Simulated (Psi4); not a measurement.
BaF₂, charge +2, singlet, geometry from GFN2-xTB of the parent state (such geometries of metal compounds can be far from the true shape) (a state made from the parent by changing its charge) (core potentials on Ba); PBE/def2-SV(P) in Psi4.

Here is a job for Psi4.
```
memory 2 GB

molecule {
2 1
Ba    0.18650156    0.20127267    0.18654445
F    -0.80048008    0.58592680   -1.66796607
F    -0.35997410   -1.83829010    0.50724504
}

set {
  basis def2-sv(p)
}

energy('pbe')
print_variables()
```

It wrote (shortened):

```
   => Loading Basis Set <=

    Name: DEF2-SV(P)
    Role: ORBITAL
    Keyword: BASIS

    !!!  WARNING: ECP capability is in beta. Please check occupations closely.  !!!

         ---------------------------------------------------------
                                   SCF
               by Justin Turney, Rob Parrish, Andy Simmonett
                          and Daniel G. A. Smith
                              RKS Reference
         ---------------------------------------------------------

  ==> Geometry <==

    Molecular point group: cs
    Full point group: Cs

    Geometry (in Angstrom), charge = 2, multiplicity = 1:

       Center              X                  Y                   Z               Mass
    ------------   -----------------  -----------------  -----------------  -----------------
         BA          -0.227576707316     0.187164305352     0.000000000000   137.905247000000
         F            1.869818135534     0.589949234811     0.000000000000    18.998403162730
         F           -0.217888667299    -1.948533929430     0.000000000000    18.998403162730

  Running in cs symmetry.

  Rotational constants: A =      0.30413  B =      0.16428  C =      0.10666 [cm^-1]
  Rotational constants: A =   9117.68608  B =   4925.03338  C =   3197.73591 [MHz]
  Nuclear repulsion =   57.640871514517372

  Charge       = 2
  Multiplicity = 1
  Electrons    = 26
  Nalpha       = 13
  Nbeta        = 13

  ==> Algorithm <==

  SCF Algorithm Type is DF.
  DIIS enabled.
  MOM disabled.
  Fractional occupation disabled.
  Guess Type is SAD.
  Energy threshold   = 1.00e-06
  Density threshold  = 1.00e-06
  Integral threshold = 1.00e-12

  ==> Primary Basis <==

  Basis Set: DEF2-SV(P)
    Blend: DEF2-SV(P)
    Number of shells: 22
    Number of basis functions: 58
    Number of Cartesian functions: 65
    Spherical Harmonics?: true
    Max angular momentum: 3

  Core potential: DEF2-SV(P)
    Number of shells: 4
    Number of ECP primitives: 10
    Number of ECP core electrons: 46
    Max angular momentum: 3

  ==> DFT Potential <==

   => LibXC <=

    Version 7.1.2
    S. Lehtola, C. Steigemann, M. J. T. Oliveira, and M. A. L. Marques,  SoftwareX 7, 1–5 (2018) (10.1016/j.softx.2017.11.002)

   => Composite Functional: PBE <=

    PBE GGA Exchange-Correlation Functional

    J.P. Perdew et. al., Phys. Rev. Lett., 77(18), 3865-3868, 1996

    Deriv               =              1
    GGA                 =           TRUE
    Meta                =          FALSE

    Exchange Hybrid     =          FALSE
    MP2 Hybrid          =          FALSE

   => Exchange Functionals <=

    1.0000     XC_GGA_X_PBE

   => Correlation Functionals <=

    1.0000     XC_GGA_C_PBE

   => LibXC Density Thresholds  <==

    XC_GGA_C_PBE:  1.00E-12
    XC_GGA_X_PBE:  1.00E-15

   => Molecular Quadrature <=

    Radial Scheme          =       TREUTLER
    Pruning Scheme         =           NONE
    Nuclear Scheme         =       TREUTLER

    Blocking Scheme        =         OCTREE
    BS radius alpha        =              1
    Pruning alpha          =              1
    Radial Points          =             75
    Spherical Points       =            302
    Total Points           =          65535
    Total Blocks           =            570
    Max Points             =            256
    Max Functions          =             57
    Weights Tolerance      =       1.00E-15

   => Loading Basis Set <=

    Name: (DEF2-SV(P) AUX)
    Role: JKFIT
    Keyword: DF_BASIS_SCF

  ==> Integral Setup <==

  SCF_SUBTYPE=INCORE selected. In-core MEM_DF algorithm will be used.
  Using in-core AOs.

  ==> MemDFJK: Density-Fitted J/K Matrices <==

    J tasked:                   Yes
    K tasked:                    No
    wK tasked:                   No
    Algorithm:                 Core
    Schwarz Cutoff:           1E-12
    Mask sparsity (%):       1.1296
    Fitting Condition:        1E-10

   => Auxiliary Basis Set <=

  Basis Set: (DEF2-SV(P) AUX)
    Blend: DEF2-UNIVERSAL-JKFIT
    Number of shells: 84
    Number of basis functions: 284
    Number of Cartesian functions: 357
    Spherical Harmonics?: true
    Max angular momentum: 5

  Minimum eigenvalue in the overlap matrix is 5.1606470772E-02.
  Reciprocal condition number of the overlap matrix is 1.7841541081E-02.
    Using symmetric orthogonalization.

  ==> Pre-Iterations <==

  SCF Guess: Superposition of Atomic Densities via on-the-fly atomic UHF (no occupation information).

   -------------------------
    Irrep   Nso     Nmo
   -------------------------
     A'        40      40
     A"        18      18
   -------------------------
    Total      58      58
   -------------------------

  ==> Iterations <==

                           Total Energy        Delta E     RMS |[F,P]|

   @DF-RKS iter SAD:  -224.41080771738982   -2.24411e+02   0.00000e+00
   @DF-RKS iter   1:  -223.86105146340782    5.49756e-01   2.60418e-03 ADIIS/DIIS
   @DF-RKS iter   2:  -223.51058649252340    3.50465e-01   1.76052e-02 ADIIS/DIIS
   @DF-RKS iter   3:  -223.34603099337050    1.64555e-01   1.96364e-02 ADIIS/DIIS
    Occupation by irrep:
             Ap   App
    DOCC [    11,    2 ]
    NA   [    11,    2 ]
    NB   [    11,    2 ]

   @DF-RKS iter   4:  -223.74864622158802   -4.02615e-01   1.12587e-02 ADIIS/DIIS
    Occupation by irrep:
             Ap   App
    DOCC [    10,    3 ]
    NA   [    10,    3 ]
    NB   [    10,    3 ]

   @DF-RKS iter   5:  -223.16475926171313    5.83887e-01   1.98715e-02 ADIIS/DIIS
   @DF-RKS iter   6:  -223.83379392050199   -6.69035e-01   5.94257e-03 ADIIS/DIIS
    Occupation by irrep:
             Ap   App
    DOCC [    11,    2 ]
    NA   [    11,    2 ]
    NB   [    11,    2 ]

   @DF-RKS iter   7:  -223.81500082813059    1.87931e-02   7.71465e-03 ADIIS/DIIS
    Occupation by irrep:
             Ap   App
    DOCC [    10,    3 ]
    NA   [    10,    3 ]
    NB   [    10,    3 ]

[...]
   @DF-RKS iter  55:  -223.83259618119780    6.55320e-03   6.25628e-03 ADIIS/DIIS
   @DF-RKS iter  56:  -223.81536483265128    1.72313e-02   7.66329e-03 ADIIS/DIIS
   @DF-RKS iter  57:  -223.81276581583288    2.59902e-03   7.84986e-03 ADIIS/DIIS
   @DF-RKS iter  58:  -223.84305740725873   -3.02916e-02   5.25337e-03 ADIIS/DIIS
   @DF-RKS iter  59:  -223.80118703470012    4.18704e-02   8.61126e-03 ADIIS/DIIS
    Occupation by irrep:
             Ap   App
    DOCC [    11,    2 ]
    NA   [    11,    2 ]
    NB   [    11,    2 ]

   @DF-RKS iter  60:  -223.81589970889490   -1.47127e-02   7.61828e-03 ADIIS/DIIS
    Occupation by irrep:
             Ap   App
    DOCC [    10,    3 ]
    NA   [    10,    3 ]
    NB   [    10,    3 ]

   @DF-RKS iter  61:  -223.81978022015812   -3.88051e-03   2.67432e-03 ADIIS/DIIS
   @DF-RKS iter  62:  -223.83069125976243   -1.09110e-02   6.44836e-03 ADIIS/DIIS
   @DF-RKS iter  63:  -223.83573438184507   -5.04312e-03   6.02238e-03 ADIIS/DIIS
   @DF-RKS iter  64:  -223.82323131647996    1.25031e-02   7.05890e-03 ADIIS/DIIS
   @DF-RKS iter  65:  -223.80414340292350    1.90879e-02   8.41933e-03 ADIIS/DIIS
   @DF-RKS iter  66:  -223.81288375501779   -8.74035e-03   7.83409e-03 ADIIS/DIIS
   @DF-RKS iter  67:  -223.80657001842789    6.31374e-03   8.26383e-03 ADIIS/DIIS
   @DF-RKS iter  68:  -223.85702010344477   -5.04501e-02   3.12215e-03 ADIIS/DIIS
   @DF-RKS iter  69:  -223.84426727118279    1.27528e-02   5.17726e-03 ADIIS/DIIS
   @DF-RKS iter  70:  -223.86315265123821   -1.88854e-02   1.98865e-03 ADIIS/DIIS
    Occupation by irrep:
             Ap   App
    DOCC [    11,    2 ]
    NA   [    11,    2 ]
    NB   [    11,    2 ]

   @DF-RKS iter  71:  -223.75038666484954    1.12766e-01   1.12002e-02 ADIIS/DIIS
    Occupation by irrep:
             Ap   App
    DOCC [    10,    3 ]
    NA   [    10,    3 ]
    NB   [    10,    3 ]

   @DF-RKS iter  72:  -223.75087629354240   -4.89629e-04   9.26351e-03 ADIIS/DIIS
   @DF-RKS iter  73:  -223.83372218380106   -8.28459e-02   6.23184e-03 ADIIS/DIIS
   @DF-RKS iter  74:  -223.86195596625146   -2.82338e-02   2.57589e-03 ADIIS/DIIS
   @DF-RKS iter  75:  -223.79762266677764    6.43333e-02   8.82900e-03 ADIIS/DIIS
   @DF-RKS iter  76:  -223.80776223090203   -1.01396e-02   8.19153e-03 ADIIS/DIIS
   @DF-RKS iter  77:  -223.81023956171515   -2.47733e-03   8.02330e-03 ADIIS/DIIS
   @DF-RKS iter  78:  -223.84585513054731   -3.56156e-02   4.85135e-03 ADIIS/DIIS
   @DF-RKS iter  79:  -223.84427502159903    1.58011e-03   5.17126e-03 ADIIS/DIIS
   @DF-RKS iter  80:  -223.81797406011449    2.63010e-02   7.51067e-03 ADIIS/DIIS
   @DF-RKS iter  81:  -223.85978455376329   -4.18105e-02   3.01911e-03 ADIIS/DIIS
   @DF-RKS iter  82:  -223.86258121365469   -2.79666e-03   2.05795e-03 ADIIS/DIIS
   @DF-RKS iter  83:  -223.78416994766854    7.84113e-02   9.58306e-03 ADIIS/DIIS
   @DF-RKS iter  84:  -223.78936447798728   -5.19453e-03   9.27640e-03 ADIIS/DIIS
   @DF-RKS iter  85:  -223.78901258493647    3.51893e-04   9.30958e-03 ADIIS/DIIS
   @DF-RKS iter  86:  -223.66253480352034    1.26478e-01   1.42038e-02 ADIIS/DIIS
   @DF-RKS iter  87:  -223.86506033512612   -2.02526e-01   1.53459e-03 ADIIS/DIIS
   @DF-RKS iter  88:  -223.81734474837202    4.77156e-02   7.52721e-03 ADIIS/DIIS
   @DF-RKS iter  89:  -223.83081470866375   -1.34700e-02   6.45616e-03 ADIIS/DIIS
   @DF-RKS iter  90:  -223.82265452608735    8.16018e-03   7.14729e-03 ADIIS/DIIS
    Occupation by irrep:
             Ap   App
    DOCC [    11,    2 ]
    NA   [    11,    2 ]
    NB   [    11,    2 ]

   @DF-RKS iter  91:  -223.86069184362927   -3.80373e-02   2.81524e-03 ADIIS/DIIS
    Occupation by irrep:
             Ap   App
    DOCC [    10,    3 ]
    NA   [    10,    3 ]
    NB   [    10,    3 ]

   @DF-RKS iter  92:  -223.81985236409324    4.08395e-02   2.67262e-03 ADIIS/DIIS
   @DF-RKS iter  93:  -223.85507662577095   -3.52243e-02   3.54946e-03 ADIIS/DIIS
   @DF-RKS iter  94:  -223.82424987266324    3.08268e-02   7.00950e-03 ADIIS/DIIS
   @DF-RKS iter  95:  -223.82225883058868    1.99104e-03   7.13403e-03 ADIIS/DIIS
   @DF-RKS iter  96:  -223.82523990811683   -2.98108e-03   6.89939e-03 ADIIS/DIIS
   @DF-RKS iter  97:  -223.82552813075222   -2.88223e-04   6.87480e-03 ADIIS/DIIS
   @DF-RKS iter  98:  -223.78873455534443    3.67936e-02   9.31096e-03 ADIIS/DIIS
   @DF-RKS iter  99:  -223.80360058764998   -1.48660e-02   8.40149e-03 ADIIS/DIIS
   @DF-RKS iter 100:  -223.80304929901456    5.51289e-04   8.41327e-03 ADIIS/DIIS

PsiException: Could not converge SCF iterations in 100 iterations.

  Failed to converge.

Traceback (most recent call last):
  File "psi4", line 375, in <module>
  File "<string>", line 23, in <module>
  File "site-packages/psi4/driver/driver.py", line 533, in energy
  File "site-packages/psi4/driver/procrouting/proc.py", line 2760, in run_scf
  File "site-packages/psi4/driver/procrouting/proc.py", line 2047, in scf_helper
  File "site-packages/psi4/driver/procrouting/scf_proc/scf_iterator.py", line 93, in scf_compute_energy
  File "site-packages/psi4/driver/procrouting/scf_proc/scf_iterator.py", line 86, in scf_compute_energy
  File "site-packages/psi4/driver/procrouting/scf_proc/scf_iterator.py", line 609, in scf_iterate

psi4.driver.p4util.exceptions.SCFConvergenceError: Could not converge SCF iterations in 100 iterations.

Printing out the relevant lines from the Psithon --> Python processed input file:
    F    -0.80048008    0.58592680   -1.66796607
    F    -0.35997410   -1.83829010    0.50724504
    """)
    core.IO.set_default_namespace("")
    core.set_global_option("BASIS", "def2-sv(p)")
--> energy('pbe')
    print_variables()

!-------------------------------------------------------!
!                                                       !
!  Could not converge SCF iterations in 100 iterations. !
!                                                       !
!-------------------------------------------------------!
```

Convergence was not reached.
